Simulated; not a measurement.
Gas-phase electronic energies from the program, PBE0-D4/def2-TZVP geometries. CCSD(T)/CBS adds triple-zeta CCSD(T) − MP2 to the extrapolated MP2 energy (def2 sets, frozen cores). DFT in def2-TZVPP. B3LYP here is the variant with VWN-RPA as its local correlation; programs differ in this. HSE06 is defined as in plane-wave codes. def2 core potentials past Kr. For In outer-core shells are correlated without core-valence functions, which leaves a few kJ/mol of doubt a bond. One conformer a species, not always the lowest. Close contacts that the SMILES don't draw, and that count in the energies: In···S 2.82 Å in `CS[SiH]([SiH3])[CH2][InH2]`.

`CS[SiH]([SiH3])[CH2][InH2]` → `[SiH3][CH2][InH2]` + `CS[SiH]`  (silylene formation by 1,1-elimination)

```
             level  ΔE (eV)  difference from CCSD(T)/CBS
       LDA (SPW92)     2.37                         0.23
            PBE-D4     2.11                        -0.03
         revPBE-D4     2.07                        -0.07
         r2SCAN-D4     2.21                         0.07
            B97M-V     2.02                        -0.12
           PBE0-D4     2.22                         0.08
          B3LYP-D4     1.96                        -0.18
        r2SCANh-D4     2.23                         0.09
        r2SCAN0-D4     2.25                         0.11
          HSE06-D4     2.21                         0.07
          BHLYP-D4     2.10                        -0.04
           ωB97X-V     2.16                         0.02
           ωB97M-V     1.97                        -0.17
               PBE     1.89                        -0.25
            revPBE     1.65                        -0.49
              BLYP     1.41                        -0.73
              PBE0     2.02                        -0.12
             B3LYP     1.61                        -0.53
           r2SCANh     2.16                         0.02
           r2SCAN0     2.17                         0.03
             HSE06     2.02                        -0.12
             BHLYP     1.77                        -0.37
         CAM-B3LYP     1.79                        -0.35
           LC-ωPBE     2.17                         0.03
RPA@PBE/def2-TZVPP     1.84                        -0.30
       HF/def2-SVP     1.61                        -0.53
      MP2/def2-SVP     2.07                        -0.07
     CCSD/def2-SVP     1.85                        -0.29
  CCSD(T)/def2-SVP     1.89                        -0.25
     HF/def2-TZVPP     1.59                        -0.55
    MP2/def2-TZVPP     2.19                         0.05
SCS-MP2/def2-TZVPP     2.01                        -0.13
   CCSD/def2-TZVPP     1.94                        -0.20
CCSD(T)/def2-TZVPP     2.02                        -0.12
     HF/def2-QZVPP     1.58                        -0.56
    MP2/def2-QZVPP     2.25                         0.11
SCS-MP2/def2-QZVPP     2.07                        -0.07
      HF/CBS(def2)     1.58                        -0.56
     MP2/CBS(def2)     2.31                         0.17
    CCSD/CBS(def2)     2.07                        -0.07
       CCSD(T)/CBS     2.14                            0
```

Largest T1 diagnostic among the species: 0.016.

Leaving LDA and LC-ωPBE aside and taking each functional with its dispersion term where it has one, the values, not all of them listed here, spread over 0.42 eV, from B2PLYP to r2SCAN0-D4. LDA lies +0.48 eV from PBE without D4. In def2-TZVPP, CCSD(T) changes the Hartree–Fock value by +0.43 eV (the triples alone add +0.07 eV) and MP2 changes it by +0.60 eV.

CCSD(T)/CBS has its own doubt, a few kJ/mol and more with outer-core shells, so smaller differences from it don't rank the levels.

Wall times of runs on species here (7 to 17 atoms): revPBE-D4/def2-TZVPP single point (3 runs), 1 to 3.4 s each on 2 to 4 threads, plus one NVIDIA H100 GPU for one of the runs; BHLYP-D4/def2-TZVPP single point (3 runs), 1.1 to 5 s each on 2 to 4 threads, plus one NVIDIA H100 GPU for one of the runs; r2SCAN-D4/def2-TZVPP single point (3 runs), 2.4 to 8.5 s each on 2 to 4 threads, plus one NVIDIA H100 GPU for one of the runs; B97M-V/def2-TZVPP single point (3 runs), 4.2 to 16 s each on 2 to 4 threads, plus one NVIDIA H100 GPU for one of the runs; MP2/def2-QZVPP single point (3 runs), 7 to 29 s each on 2 to 4 threads, plus one NVIDIA H100 GPU for one of the runs; PBE0-D4/def2-TZVP vibrational analysis (2 runs), 34 s to 3.3 min each on 2 to 4 threads. They ran on AMD EPYC 7R13 or Arm Neoverse V1. The hosts and some GPUs were shared, so the times are rough. The program was a development build.
